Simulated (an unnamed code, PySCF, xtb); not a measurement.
Energy difference R1 → P1, each structure at its B3LYP-D3(BJ)/def2-TZVP stationary point, reached from a drawn start; harmonic modes at that level show minima.
P1, FGeH7OSi (SMILES F[SiH3].[OH][GeH3]) (charge 0, multiplicity 1, Z-matrix in Å and degrees):
```
O
H 1 0.9638
Ge 1 1.7968 2 112.68
H 3 1.5322 1 103.98 2 -176.41
H 3 1.5408 4 111.66 1 118.14
H 3 1.5409 4 111.59 5 123.78
F 2 2.2169 1 121.42 3 106.46
Si 7 1.6174 2 99.88 1 10.03
H 8 1.4724 7 109.10 2 58.78
H 8 1.4743 9 112.21 7 120.69
H 8 1.4791 9 110.47 10 123.03
```
R1, FGeH7OSi (SMILES O[SiH3].[F][GeH3]) (charge 0, multiplicity 1):
```xyz
11

F     -0.286    -0.799    -1.724
Ge    -1.889    -0.205    -1.252
H     -2.869    -1.074    -2.048
H     -1.916     1.269    -1.661
H     -1.975    -0.427     0.260
Si     1.604     0.187     1.447
O      1.180     0.813    -0.016
H      2.825    -0.652     1.364
H      0.516    -0.649     2.018
H      1.853     1.340     2.337
H      0.955     0.197    -0.726
```

P less R. No zero-point or thermal terms; no spin–orbit coupling. One arrangement of each flexible species, with no search for the lowest. No counterpoise correction.

Correlated levels freeze the cores. In cc and def2 sets filled d and f shells under p-block atoms count as core.

The values were computed with the unnamed code (Gaussian basis) for Hartree–Fock, density functionals and correlated methods; PySCF for the D3/D4 terms; xtb for the GFN methods. No computed number here is a measurement.

### Question
One of these levels gives 2.71 kcal/mol for the reaction energy. Which one is it?
A) PBE-D4/def2-TZVPPD
B) GFN1-xTB
C) MP2/def2-SVPD

### Answer
B, GFN1-xTB. The others give 0.33 (PBE-D4/def2-TZVPPD), 1.07 (MP2/def2-SVPD)

The unnamed code is a program for electronic structure.
